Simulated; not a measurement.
CH6BIOSi, SMILES `CB(O)[SiH2]I`, relaxed with RKS PBE-D4/def2-SVP in the Gaussian-basis code of the program from a rough embedded geometry. The force threshold is 0.03 eV/Å; the program also tests the step.

Total charge 0; spin multiplicity 1. I takes the def2 core potential.

Start:

```xyz
11

C     0.197    0.906    1.177
B    -0.409   -0.206    0.336
O    -1.719   -0.732    0.682
Si    0.527   -0.926   -1.215
I     1.019    0.861   -2.783
H    -0.493    1.249    2.030
H     0.394    1.843    0.562
H     1.133    0.616    1.646
H    -2.341   -0.154    0.094
H    -0.188   -1.983   -1.833
H     1.880   -1.474   -0.696
```

| step | energy (eV) | largest force (eV/Å) | largest move (Å) |
| --- | --- | --- | --- |
| 1 | -19823.3644 | 2.372 | 0.000 |
| 2 | -19823.7778 | 1.909 | 0.187 |
| 3 | -19824.0986 | 1.295 | 0.200 |
| 4 | -19824.2433 | 2.625 | 0.195 |
| 5 | -19824.4384 | 1.151 | 0.119 |
| 6 (rejected) | -19824.4328 | 1.825 | 0.194 |
| 7 | -19824.5119 | 0.389 | 0.096 |
| 8 | -19824.5203 | 0.204 | 0.098 |
| 9 | -19824.5247 | 0.169 | 0.055 |
| 10 | -19824.5278 | 0.081 | 0.026 |
| 11 | -19824.5283 | 0.033 | 0.011 |
| 12 | -19824.5285 | 0.093 | 0.046 |
| 13 | -19824.5297 | 0.014 | 0.052 |
| 14 (rejected) | -19824.5295 | 0.102 | 0.064 |
| 15 | -19824.5300 | 0.021 | 0.031 |
| 16 | -19824.5300 | 0.075 | 0.052 |
| 17 | -19824.5302 | 0.043 | 0.013 |
| 18 | -19824.5305 | 0.019 | 0.019 |

End:

```xyz
11

C     0.225    0.999    1.306
B    -0.499   -0.027    0.364
O    -1.826   -0.279    0.562
Si    0.513   -0.922   -1.181
I     0.898    0.870   -2.870
H    -0.459    1.456    2.049
H     0.696    1.807    0.706
H     1.062    0.507    1.847
H    -2.205   -0.919   -0.068
H    -0.271   -2.007   -1.882
H     1.867   -1.484   -0.833
```

Run time 15 s (4 threads of an Intel Xeon Platinum 8559C on a shared host); peak host memory 0.21 GiB.
